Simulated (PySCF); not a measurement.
# Finite-field polarisability of At (astatine, neutral)

[Xe] 4f14 5d10 6s2 6p5, 2P determinant. Calculation: PySCF 2.14, in aug-cc-pVTZ-DK3; the spin-free X2C one-electron Hamiltonian (Gaussian nucleus). Frozen: [Xe] 4f14 5d10. Energy changes in a uniform field (μhartree):

```
axis  F (au)        HF       MP2      CCSD   CCSD(T)
   x  0.0024   -98.668  -101.638  -101.713  -102.179
   x  0.0048  -394.764  -406.658  -406.961  -408.827
   y  0.0022   -96.369   -99.469   -99.367   -99.999
   y  0.0044  -385.631  -398.046  -397.638  -400.171
```

By symmetry the remaining axis equals y.

Question: Derive α along x at CCSD(T) from the two fields.

Answer: With ΔE = −αF²/2 − γF⁴/24, α = −(16 ΔE(F) − ΔE(2F))/(6F²) = 35.48 bohr³.

Question: And the mean polarisability at each level?

Answer: The components xx, yy, zz at CCSD(T) are 35.48, 41.32, 41.32, the third axis being equal by symmetry to one of the two computed. Means: HF 37.96, MP2 39.16, CCSD 39.14, CCSD(T) 39.37 bohr³. Reference: 42 ± 4 bohr³ (recommended; Schwerdtfeger and Nagle, table of static dipole polarizabilities (2023 update)).

Spin-orbit coupling, absent here, splits the open shell strongly.
